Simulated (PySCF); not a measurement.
Level of theory: B3LYP-D3(BJ)/def2-TZVP // PBE-D3(BJ)/def2-SVP in PySCF. All species are isolated molecules in the gas phase. B3LYP has the VWN-RPA correlation part, as in Gaussian. 

Reference species: [Zr(CH3)4] (neutral, multiplicity 1).

| Property | Value |
|---|---|
| HOMO | -7.18 eV |
| coordination number | 4 |
| LUMO | -1.02 eV |

Changed species: [Zr(H)4] (4 of 4 CH3 replaced by H; the reference has 0 of 4 CH3 replaced by H).

Task: What does the change do to the HOMO, coordination number and LUMO?

Result: the HOMO falls by 1.16 eV, to -8.34 eV; the coordination number is nearly the same; the LUMO decreases by 1.74 eV, to -2.76 eV.
